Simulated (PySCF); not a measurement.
PySCF input for Si(OSiH3)(Me)(Cl)2 (CH6Cl2OSi2), SMILES Cl[Si](Cl)(O[SiH3])C, r2SCAN/def2-TZVP. Geometry: B3LYP-D3(BJ)/def2-SVP. One conformer was computed; it need not be the lowest.

```python
import numpy as np
from pyscf import gto, scf, dft, lo
from pyscf.data import radii
from pyscf.prop.polarizability import rks as pol

mol = gto.M(
    atom='''
    C     1.99488352   -1.34901900   -0.38652329
    Si    0.57504410   -0.24653442    0.04929032
    Cl    1.03550712    1.73613231   -0.35314903
    Cl    0.13616798   -0.38758402    2.06958347
    O    -0.76289567   -0.65087226   -0.80842642
    Si   -2.31395191   -0.11080202   -1.13830271
    H     1.73676576   -2.39694721   -0.16881216
    H     2.88779799   -1.07642505    0.19543403
    H     2.22800950   -1.25606053   -1.45847772
    H    -2.83110049    0.68151168    0.01129636
    H    -2.29238522    0.73192271   -2.36416060
    H    -3.16899041   -1.30552013   -1.36194071
    ''',
    basis='def2-TZVP',
    charge=0,
    spin=0,
    max_memory=1600,
    verbose=4,
)
mf = dft.RKS(mol, xc='r2scan').density_fit(auxbasis='def2-universal-jkfit')
mf.grids.level = 4
mf.conv_tol = 1e-10
mf.max_cycle = 100
mf.kernel()
mf.analyze()

# [left out here: the lines that compute and print the populations, bond orders and multipoles]
```

Log of the run:

```
PySCF version 2.14.0

[INPUT] verbose = 4
[INPUT] num. atoms = 12
[INPUT] num. electrons = 82
[INPUT] charge = 0
[INPUT] spin (= nelec alpha-beta = 2S) = 0
[INPUT] symmetry False subgroup None
[INPUT] Mole.unit = angstrom
[INPUT] Symbol           X                Y                Z      unit          X                Y                Z       unit  Magmom
[INPUT]  1 C      1.994883520000  -1.349019000000  -0.386523290000 AA    3.769783503208  -2.549276446835  -0.730423158866 Bohr   0.0
[INPUT]  2 Si     0.575044100000  -0.246534420000   0.049290320000 AA    1.086675858547  -0.465882534078   0.093145205392 Bohr   0.0
[INPUT]  3 Cl     1.035507120000   1.736132310000  -0.353149030000 AA    1.956824856837   3.280814581908  -0.667354947856 Bohr   0.0
[INPUT]  4 Cl     0.136167980000  -0.387584020000   2.069583470000 AA    0.257320189135  -0.732427648058   3.910945950227 Bohr   0.0
[INPUT]  5 O     -0.762895670000  -0.650872260000  -0.808426420000 AA   -1.441663877917  -1.229970313477  -1.527704525663 Bohr   0.0
[INPUT]  6 Si    -2.313951910000  -0.110802020000  -1.138302710000 AA   -4.372735375314  -0.209385471849  -2.151080368750 Bohr   0.0
[INPUT]  7 H      1.736765760000  -2.396947210000  -0.168812160000 AA    3.282011628922  -4.529573761940  -0.319008748896 Bohr   0.0
[INPUT]  8 H      2.887797990000  -1.076425050000   0.195434030000 AA    5.457147304169  -2.034148538121   0.369316792120 Bohr   0.0
[INPUT]  9 H      2.228009500000  -1.256060530000  -1.458477720000 AA    4.210327757929  -2.373610397576  -2.756123449580 Bohr   0.0
[INPUT] 10 H     -2.831100490000   0.681511680000   0.011296360000 AA   -5.350004557222   1.287870425892   0.021347026604 Bohr   0.0
[INPUT] 11 H     -2.292385220000   0.731922710000  -2.364160600000 AA   -4.331980237801   1.383133466249  -4.467616048487 Bohr   0.0
[INPUT] 12 H     -3.168990410000  -1.305520130000  -1.361940710000 AA   -5.988523966273  -2.467075495807  -2.573694939796 Bohr   0.0

nuclear repulsion = 541.855085717437
[...]
MO #240 energy= 11.0935401082892   occ= 0
MO #241 energy= 11.15707244175     occ= 0
MO #242 energy= 11.7536731045613   occ= 0
MO #243 energy= 22.1942185475766   occ= 0
MO #244 energy= 24.9843623678072   occ= 0
MO #245 energy= 25.1726530631471   occ= 0
MO #246 energy= 43.718709596415    occ= 0
 ** Mulliken pop on meta-lowdin orthogonal AOs  **
 ** Mulliken pop  **
pop of  0 C 1s            1.99990
pop of  0 C 2s            1.09605
pop of  0 C 3s            0.00188
pop of  0 C 4s            0.00314
pop of  0 C 5s            0.00021
pop of  0 C 2px           1.19194
pop of  0 C 2py           1.17115
pop of  0 C 2pz           1.14855
pop of  0 C 3px           0.00182
pop of  0 C 3py           0.00223
pop of  0 C 3pz           0.00229
pop of  0 C 4px           0.00107
pop of  0 C 4py           0.00079
pop of  0 C 4pz           0.00060
pop of  0 C 3dxy          0.00180
pop of  0 C 3dyz          0.00088
pop of  0 C 3dz^2         0.00134
pop of  0 C 3dxz          0.00096
pop of  0 C 3dx2-y2       0.00065
pop of  0 C 4dxy          0.00013
pop of  0 C 4dyz          0.00014
pop of  0 C 4dz^2         0.00034
pop of  0 C 4dxz          0.00045
pop of  0 C 4dx2-y2       0.00074
pop of  0 C 4f-3          0.00072
pop of  0 C 4f-2          0.00005
pop of  0 C 4f-1          0.00011
pop of  0 C 4f+0          0.00096
pop of  0 C 4f+1          0.00039
pop of  0 C 4f+2          0.00006
pop of  0 C 4f+3          0.00036
pop of  1 Si 1s           1.99998
pop of  1 Si 2s           1.99977
pop of  1 Si 3s           0.88932
pop of  1 Si 4s           0.00680
pop of  1 Si 5s           0.00029
pop of  1 Si 2px          1.99991
pop of  1 Si 2py          1.99991
pop of  1 Si 2pz          1.99991
pop of  1 Si 3px          0.61286
pop of  1 Si 3py          0.61396
pop of  1 Si 3pz          0.57149
pop of  1 Si 4px          0.00637
pop of  1 Si 4py          0.01246
pop of  1 Si 4pz          0.01274
pop of  1 Si 5px          0.00229
pop of  1 Si 5py          0.00107
pop of  1 Si 5pz          0.00117
pop of  1 Si 6px          0.00017
pop of  1 Si 6py          0.00005
pop of  1 Si 6pz          0.00006
pop of  1 Si 3dxy         0.01421
pop of  1 Si 3dyz         0.01357
pop of  1 Si 3dz^2        0.01493
pop of  1 Si 3dxz         0.01200
pop of  1 Si 3dx2-y2      0.01063
pop of  1 Si 4dxy         0.00322
pop of  1 Si 4dyz         0.00188
pop of  1 Si 4dz^2        0.00458
pop of  1 Si 4dxz         0.00283
pop of  1 Si 4dx2-y2      0.00357
pop of  1 Si 4f-3         0.00128
pop of  1 Si 4f-2         0.00048
pop of  1 Si 4f-1         0.00092
pop of  1 Si 4f+0         0.00171
pop of  1 Si 4f+1         0.00150
pop of  1 Si 4f+2         0.00039
pop of  1 Si 4f+3         0.00113
pop of  2 Cl 1s           1.99999
pop of  2 Cl 2s           1.99978
pop of  2 Cl 3s           1.86488
pop of  2 Cl 4s           0.00161
pop of  2 Cl 5s           0.00018
pop of  2 Cl 2px          1.99994
pop of  2 Cl 2py          1.99993
pop of  2 Cl 2pz          1.99994
pop of  2 Cl 3px          1.90543
pop of  2 Cl 3py          1.59864
pop of  2 Cl 3pz          1.90528
pop of  2 Cl 4px          0.00142
pop of  2 Cl 4py          0.00219
pop of  2 Cl 4pz          0.00126
pop of  2 Cl 5px          0.00023
pop of  2 Cl 5py          0.00070
pop of  2 Cl 5pz          0.00020
pop of  2 Cl 6px          0.00011
pop of  2 Cl 6py          0.00019
pop of  2 Cl 6pz          0.00010
pop of  2 Cl 3dxy         0.00459
pop of  2 Cl 3dyz         0.00461
pop of  2 Cl 3dz^2        0.00311
pop of  2 Cl 3dxz         0.00051
pop of  2 Cl 3dx2-y2      0.00773
pop of  2 Cl 4dxy         0.00043
pop of  2 Cl 4dyz         0.00047
pop of  2 Cl 4dz^2        0.00020
pop of  2 Cl 4dxz         0.00008
pop of  2 Cl 4dx2-y2      0.00048
pop of  2 Cl 4f-3         0.00047
pop of  2 Cl 4f-2         0.00010
pop of  2 Cl 4f-1         0.00033
pop of  2 Cl 4f+0         0.00017
pop of  2 Cl 4f+1         0.00004
pop of  2 Cl 4f+2         0.00026
pop of  2 Cl 4f+3         0.00040
pop of  3 Cl 1s           1.99999
pop of  3 Cl 2s           1.99978
pop of  3 Cl 3s           1.86410
pop of  3 Cl 4s           0.00163
pop of  3 Cl 5s           0.00018
pop of  3 Cl 2px          1.99994
pop of  3 Cl 2py          1.99994
pop of  3 Cl 2pz          1.99993
pop of  3 Cl 3px          1.90523
pop of  3 Cl 3py          1.91990
pop of  3 Cl 3pz          1.58200
pop of  3 Cl 4px          0.00140
pop of  3 Cl 4py          0.00143
pop of  3 Cl 4pz          0.00214
pop of  3 Cl 5px          0.00020
pop of  3 Cl 5py          0.00018
pop of  3 Cl 5pz          0.00073
pop of  3 Cl 6px          0.00009
pop of  3 Cl 6py          0.00011
pop of  3 Cl 6pz          0.00019
pop of  3 Cl 3dxy         0.00041
pop of  3 Cl 3dyz         0.00383
pop of  3 Cl 3dz^2        0.01118
pop of  3 Cl 3dxz         0.00490
pop of  3 Cl 3dx2-y2      0.00035
pop of  3 Cl 4dxy         0.00007
pop of  3 Cl 4dyz         0.00046
pop of  3 Cl 4dz^2        0.00058
pop of  3 Cl 4dxz         0.00051
pop of  3 Cl 4dx2-y2      0.00005
pop of  3 Cl 4f-3         0.00000
pop of  3 Cl 4f-2         0.00007
pop of  3 Cl 4f-1         0.00033
pop of  3 Cl 4f+0         0.00084
pop of  3 Cl 4f+1         0.00049
pop of  3 Cl 4f+2         0.00006
pop of  3 Cl 4f+3         0.00000
pop of  4 O 1s            1.99995
pop of  4 O 2s            1.63081
pop of  4 O 3s            0.00142
pop of  4 O 4s            0.00099
pop of  4 O 5s            0.00012
pop of  4 O 2px           1.58285
pop of  4 O 2py           1.80340
pop of  4 O 2pz           1.77795
pop of  4 O 3px           0.00166
pop of  4 O 3py           0.00516
pop of  4 O 3pz           0.00503
pop of  4 O 4px           0.00272
pop of  4 O 4py           0.00108
pop of  4 O 4pz           0.00127
pop of  4 O 3dxy          0.00169
pop of  4 O 3dyz          0.00138
pop of  4 O 3dz^2         0.00132
pop of  4 O 3dxz          0.00149
pop of  4 O 3dx2-y2       0.00177
pop of  4 O 4dxy          0.00027
pop of  4 O 4dyz          0.00021
pop of  4 O 4dz^2         0.00024
pop of  4 O 4dxz          0.00023
pop of  4 O 4dx2-y2       0.00027
pop of  4 O 4f-3          0.00031
pop of  4 O 4f-2          0.00017
pop of  4 O 4f-1          0.00001
pop of  4 O 4f+0          0.00017
pop of  4 O 4f+1          0.00034
pop of  4 O 4f+2          0.00034
pop of  4 O 4f+3          0.00027
pop of  5 Si 1s           1.99998
pop of  5 Si 2s           1.99975
pop of  5 Si 3s           1.02915
pop of  5 Si 4s           0.00424
pop of  5 Si 5s           0.00021
pop of  5 Si 2px          1.99989
pop of  5 Si 2py          1.99990
pop of  5 Si 2pz          1.99990
pop of  5 Si 3px          0.50058
pop of  5 Si 3py          0.79917
pop of  5 Si 3pz          0.82507
pop of  5 Si 4px          0.00911
pop of  5 Si 4py          0.01167
pop of  5 Si 4pz          0.01133
pop of  5 Si 5px          0.00145
pop of  5 Si 5py          0.00059
pop of  5 Si 5pz          0.00040
pop of  5 Si 6px          0.00011
pop of  5 Si 6py          0.00004
pop of  5 Si 6pz          0.00004
pop of  5 Si 3dxy         0.01166
pop of  5 Si 3dyz         0.00886
pop of  5 Si 3dz^2        0.00579
pop of  5 Si 3dxz         0.00960
pop of  5 Si 3dx2-y2      0.00727
pop of  5 Si 4dxy         0.00257
pop of  5 Si 4dyz         0.00232
pop of  5 Si 4dz^2        0.00160
pop of  5 Si 4dxz         0.00122
pop of  5 Si 4dx2-y2      0.00107
pop of  5 Si 4f-3         0.00035
pop of  5 Si 4f-2         0.00038
pop of  5 Si 4f-1         0.00088
pop of  5 Si 4f+0         0.00012
pop of  5 Si 4f+1         0.00022
pop of  5 Si 4f+2         0.00025
pop of  5 Si 4f+3         0.00050
pop of  6 H 1s            0.84366
pop of  6 H 2s            0.00413
pop of  6 H 3s            0.00228
pop of  6 H 2px           0.00013
pop of  6 H 2py           0.00060
pop of  6 H 2pz           0.00006
pop of  7 H 1s            0.84277
pop of  7 H 2s            0.00422
pop of  7 H 3s            0.00232
pop of  7 H 2px           0.00049
pop of  7 H 2py           0.00010
pop of  7 H 2pz           0.00019
pop of  8 H 1s            0.84402
pop of  8 H 2s            0.00412
pop of  8 H 3s            0.00228
pop of  8 H 2px           0.00013
pop of  8 H 2py           0.00008
pop of  8 H 2pz           0.00058
pop of  9 H 1s            1.09740
pop of  9 H 2s            0.00391
pop of  9 H 3s            0.00087
pop of  9 H 2px           0.00053
pop of  9 H 2py           0.00124
pop of  9 H 2pz           0.00287
pop of  10 H 1s           1.09678
pop of  10 H 2s           0.00393
pop of  10 H 3s           0.00081
pop of  10 H 2px          0.00019
pop of  10 H 2py          0.00142
pop of  10 H 2pz          0.00304
pop of  11 H 1s           1.09307
pop of  11 H 2s           0.00403
pop of  11 H 3s           0.00068
pop of  11 H 2px          0.00137
pop of  11 H 2py          0.00310
pop of  11 H 2pz          0.00011
 [note: PySCF takes these on meta-Lowdin orbitals]
 ** Mulliken atomic charges  **
charge of    0C =     -0.63171
charge of    1Si =      1.18058
charge of    2Cl =     -0.30599
charge of    3Cl =     -0.30323
charge of    4O =     -0.82488
charge of    5Si =      0.75274
charge of    6H =      0.14913
charge of    7H =      0.14991
charge of    8H =      0.14878
charge of    9H =     -0.10682
charge of   10H =     -0.10617
charge of   11H =     -0.10235
Dipole moment(X, Y, Z, Debye):  0.31085, -1.24807, -1.06018
Mulliken charges [-0.4458  0.7128 -0.2492 -0.2458 -0.4314  0.3516  0.1397  0.1407  0.1389
 -0.0325 -0.0389 -0.0402] spin [0. 0. 0. 0. 0. 0. 0. 0. 0. 0. 0. 0.]
lowdin charges [-0.4355 -0.4985  0.2307  0.233  -0.0097  0.1971  0.1407  0.1399  0.1404
 -0.0438 -0.0472 -0.047 ] spin [0. 0. 0. 0. 0. 0. 0. 0. 0. 0. 0. 0.]
meta_lowdin charges [-0.6317  1.1806 -0.306  -0.3032 -0.8249  0.7527  0.1491  0.1499  0.1488
 -0.1068 -0.1062 -0.1024] spin [0. 0. 0. 0. 0. 0. 0. 0. 0. 0. 0. 0.]
IAO charges [-0.7714  1.3032 -0.3266 -0.3246 -0.8789  0.8828  0.1779  0.1787  0.1775
 -0.1414 -0.141  -0.1362] spin [0. 0. 0. 0. 0. 0. 0. 0. 0. 0. 0. 0.]
bond order C1-Si2: Mayer 1.037, Wiberg (Lowdin) 1.230
bond order Si2-Cl3: Mayer 1.136, Wiberg (Lowdin) 1.767
bond order Si2-Cl4: Mayer 1.151, Wiberg (Lowdin) 1.776
bond order Si2-O5: Mayer 1.182, Wiberg (Lowdin) 1.587
bond order Si2-Si6: Mayer 0.060, Wiberg (Lowdin) 0.198
bond order O5-Si6: Mayer 1.083, Wiberg (Lowdin) 1.514
bond order C1-H7: Mayer 0.937, Wiberg (Lowdin) 0.889
bond order Si2-H7: Mayer 0.028, Wiberg (Lowdin) 0.102
bond order C1-H8: Mayer 0.942, Wiberg (Lowdin) 0.892
bond order C1-H9: Mayer 0.937, Wiberg (Lowdin) 0.889
bond order Si2-H9: Mayer 0.028, Wiberg (Lowdin) 0.101
bond order Si6-H10: Mayer 0.942, Wiberg (Lowdin) 0.964
bond order Si6-H11: Mayer 0.943, Wiberg (Lowdin) 0.969
bond order Si6-H12: Mayer 0.947, Wiberg (Lowdin) 0.969
dipole / D [ 0.3108 -1.2481 -1.0602] traceless quadrupole (Buckingham) / D A [[ 5.4329 -4.1176  0.471 ]
 [-4.1176 -1.9168  0.6978]
 [ 0.471   0.6978 -3.5161]]
ESP charges [-0.7109  0.4015 -0.1372 -0.1351 -0.2104  0.2804  0.2196  0.2199  0.2208
 -0.056  -0.048  -0.0448]
Isotropic polarizability 86.1466581854
Polarizability anisotropy 2.93381895061
 [note: both in bohr^3; this anisotropy is taken from the diagonal elements only, so it depends on the axes; the off-diagonal elements (xy 0.34, xz 1.19, yz -2.70) make the rotation-invariant anisotropy larger]
```

Self-consistency was reached.

Cost: about 9 core-minutes (a rough figure).
